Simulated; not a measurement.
Th III, configuration [Hg] 5f1 6p5 6d1 7p1 (not the ground configuration). Method: scalar-relativistic Kohn-Sham, OLYP, spin-polarised, spherical densities, finite nucleus; open shells are filled with parallel spins first (spin-orbit coupling, left out, can overturn this in heavy ions); Fermi nuclear charge, rms radius 5.7848 fm; computed with a radial shooting solver on a logarithmic mesh with Libxc functionals.

X-ray form factor f0, the Fourier transform of the density (f0(0) = 88):

sin(theta)/lambda (1/angstrom),f0 (electrons)
0.05,86.668
0.1,83.421
0.15,79.418
0.2,75.230
0.25,71.085
0.3,67.144
0.4,60.171
0.5,54.276
0.6,49.148
0.8,40.742
1,34.384
1.25,28.250
1.5,23.403
2,17.053

Cost: the calculation behind this took 0.39 s of wall time on one thread (processor not recorded).
